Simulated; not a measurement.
Gas-phase electronic energies from the program, PBE0-D4/def2-TZVP geometries. CCSD(T)/CBS is the MP2 limit (def2-TZVPP, def2-QZVPP) plus CCSD(T) − MP2 in def2-TZVPP, frozen cores. This one scheme is used for every species. DFT in def2-TZVPP. B3LYP here is the variant with VWN-RPA as its local correlation; programs differ in this. One conformer a species, not always the lowest.

Reaction (substitution at a C–C bond): `[SiH3]CC[SiH3]` + `C=N` → `C=NC[SiH3]` + `C[SiH3]`

| level | ΔE (kJ/mol) |
| --- | --- |
| PBE-D4 | -2.7 |
| PBE0-D4 | 0.5 |
| B3LYP-D4 | -1.9 |
| ωB97M-V | 2.8 |
| B2PLYP | -2.1 |
| B3LYP | -5.6 |
| MP2/def2-TZVPP | 3.2 |
| CCSD/def2-TZVPP | 4.8 |

Question: What does CCSD(T)/CBS give? (An estimate is asked.)

Answer: the program gave: +4.8 kJ/mol. The listed levels differ from it by -7.5, -4.3, -6.7, -2.0, -6.9, -10.4, -1.6, 0.0 kJ/mol.

Largest T1 diagnostic among the species: 0.012.

The D4 term adds +3.7 kJ/mol with B3LYP and +2.2 kJ/mol with PBE0; it sums over pairs of atoms, weighted by their polarisabilities, and B3LYP, whose exchange is more repulsive, gets the larger term. From PBE to PBE0 (25 % exact exchange), in def2-TZVPP and without D4, ΔE moves by +3.3 kJ/mol.

CCSD(T)/CBS has its own doubt, a few kJ/mol and more with outer-core shells, so smaller differences from it don't rank the levels.

Wall times of runs on species here (5 to 14 atoms): PBE0-D4/def2-TZVPP single point (4 runs), 0.7 to 3.9 s each; CCSD(T)/def2-TZVPP single point (4 runs), 2.5 s to 7.4 min each. They ran on 2 to 4 threads of various AMD EPYC and Arm Neoverse processors (where recorded). Some hosts were shared, and the program was a development build.
